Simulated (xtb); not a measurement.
CF2 (SMILES F[C]F), triplet, geometry from GFN2-xTB; GFN2-xTB in xtb.

A correct input:

Input for xtb:
```
$ xtb mol.xyz --gfn 2 --chrg 0 --uhf 2 --json

# file mol.xyz
3

F     -1.12581513    -0.20827277     0.03627766
C     -0.01622539     0.50613994     0.03483249
F      1.13663206    -0.12915386    -0.05949931
```

It converges to -11.39739 Eh.

Edit:
```diff
-F     -1.12581513    -0.20827277     0.03627766
+F    -1,12581513   -0.20827277    0.03627766
```

### Question
What happens when this is run?

### Answer
A coordinate of atom 1 has a decimal comma. The run ends without an error, but with the wrong result: -11.38569 Eh against -11.39739 Eh for the correct input (7.34 kcal/mol). Signs: gap 12.85 eV in place of 11.64 eV; gradient norm 0.174 Eh/bohr in place of 0.000 Eh/bohr.

Edit:
```diff
-$ xtb mol.xyz --gfn 2 --chrg 0 --uhf 2 --json
+$ xtb mol.xyz --gfn 2 --chrg 1 --uhf 2 --json
```

### Question
Predict the outcome of the edited job.

### Answer
The charge was typed as 1. The run ends without an error, but with the wrong result: -10.83711 Eh against -11.39739 Eh for the correct input (351.6 kcal/mol). Signs: gap 1.73 eV in place of 11.64 eV; gradient norm 0.180 Eh/bohr in place of 0.000 Eh/bohr.

Edit:
```diff
-$ xtb mol.xyz --gfn 2 --chrg 0 --uhf 2 --json
+$ xtb mol.xyz --gfn 2 --chrg 0 --uhf 2 --alpb ch2c2l --json
```

### Question
What does the program do after this edit?

### Answer
The solvent name is misspelt. The program stops before any SCF cycle: `-1- solv_model_loadInternalParam: solvent: 'ch2c2l' is not parametrized`.

Edit:
```diff
-$ xtb mol.xyz --gfn 2 --chrg 0 --uhf 2 --json
+$ xtb mol.xyz --gfn 2 --chrg 0 --uhf 3 --json
```

### Question
Predict the outcome of the edited job.

### Answer
--uhf was given the multiplicity, not the number of unpaired electrons. The program accepts it and gives the same energy as the correct input, -11.39739 Eh, so here the slip does no harm.
